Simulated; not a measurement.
Ta0.5+, configuration [Xe] 4f14 6s2 5d(up 1.25, down 1.25) (fractional occupations, a model configuration). Method: scalar-relativistic Kohn-Sham, PBE, spin-polarised, spherical densities, point nucleus; computed with a radial shooting solver on a logarithmic mesh with Libxc functionals.

Unscreened Slater integrals over Kohn-Sham orbitals (eV). They are taken over the spin-up orbitals.

integral     value
F0(5d,5d)   11.715
F2(5d,5d)   5.8540
F4(5d,5d)   3.7849
F0(5d,6s)   8.9906
G2(5d,6s)   2.7977
F0(5d,4f)   15.543
F2(5d,4f)   3.3155
F4(5d,4f)   1.5283
G1(5d,4f)   1.3391
G3(5d,4f)   1.1172
G5(5d,4f)  0.85814
F0(6s,6s)   7.8396
F0(6s,4f)   10.295
G3(6s,4f)  0.29994
F0(4f,4f)   39.479
F2(4f,4f)   18.887
F4(4f,4f)   11.876
F6(4f,4f)   8.5512

Derived for the open shells (J is the average intra-shell exchange parameter used in DFT+U). 5d: Racah B = F2/49 - 5 F4/441 = 0.07656 eV, C = 35 F4/441 = 0.3004 eV, C/B = 3.92, F4/F2 = 0.647, J = (F2 + F4)/14 = 0.6885 eV.

Time and hardware: the calculation behind this took 0.43 s on one thread (processor not recorded).
